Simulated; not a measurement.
Al+, 12 electrons, occupied as [Ne] 3s1 3d1 (not the ground configuration). Method: non-relativistic Kohn-Sham, r2SCAN, spin-unpolarised, spherical densities, point nucleus; meta-GGA in the generalised Kohn-Sham scheme; computed with a radial shooting solver on a logarithmic mesh with Libxc functionals.

Local quantities along the radius. ELF = 1/(1 + alpha^2) is the electron localisation function; alpha = (tau - tau_W)/tau_unif compares the Pauli kinetic energy density with that of the uniform gas; -r V(r) is the screened charge that the Kohn-Sham potential presents (atomic units); 4 pi r^2 rho is in e/bohr.

| r (bohr) | ELF | alpha | -r V(r) | 4 pi r^2 rho |
|---|---|---|---|---|
| 0.005016 | 1.000 | 0.008015 | 12.87 | 0.3892 |
| 0.006531 | 1.000 | 0.008451 | 12.82 | 0.6345 |
| 0.008505 | 1.000 | 0.009056 | 12.76 | 1.022 |
| 0.01107 | 1.000 | 0.009911 | 12.68 | 1.621 |
| 0.01442 | 1.000 | 0.01115 | 12.57 | 2.520 |
| 0.01878 | 1.000 | 0.01301 | 12.43 | 3.817 |
| 0.02445 | 1.000 | 0.01592 | 12.25 | 5.588 |
| 0.03184 | 1.000 | 0.02072 | 12.01 | 7.829 |
| 0.04146 | 0.999 | 0.02926 | 11.72 | 10.37 |
| 0.05398 | 0.998 | 0.04590 | 11.35 | 12.76 |
| 0.06973 | 0.994 | 0.08064 | 10.92 | 14.30 |
| 0.0908 | 0.972 | 0.1686 | 10.40 | 14.39 |
| 0.1182 | 0.854 | 0.4131 | 9.804 | 12.77 |
| 0.154 | 0.466 | 1.070 | 8.857 | 10.27 |
| 0.2005 | 0.203 | 1.981 | 8.094 | 8.596 |
| 0.261 | 0.283 | 1.591 | 7.235 | 9.116 |
| 0.3399 | 0.620 | 0.7830 | 6.431 | 11.28 |
| 0.4426 | 0.822 | 0.4658 | 5.463 | 12.68 |
| 0.5763 | 0.868 | 0.3898 | 4.590 | 11.29 |
| 0.7504 | 0.828 | 0.4555 | 3.861 | 7.511 |
| 0.9771 | 0.581 | 0.8491 | 3.158 | 3.620 |
| 1.272 | 0.101 | 2.986 | 2.500 | 1.391 |
| 1.657 | 0.054 | 4.198 | 2.324 | 0.7481 |
| 2.157 | 0.263 | 1.676 | 2.229 | 0.6609 |
| 2.809 | 0.164 | 2.260 | 1.865 | 0.5228 |
| 3.658 | 0.050 | 4.361 | 1.722 | 0.3431 |
| 4.763 | 0.028 | 5.908 | 1.605 | 0.2142 |
| 6.202 | 0.018 | 7.449 | 1.504 | 0.1110 |
| 8.076 | 0.006 | 13.11 | 1.361 | 0.03527 |
| 10.52 | 0.001 | 38.27 | 1.196 | 0.005394 |
| 13.69 | 0.000 | 207.2 | 1.069 | 0.0003287 |

On this mesh the ELF has minima near r = 0.20, 1.4 bohr, which separate the shells, and maxima near 0.58 (0.87), 2.2 (0.26).

Time and hardware: the calculation behind this needed 0.08 s on one thread (processor not recorded).
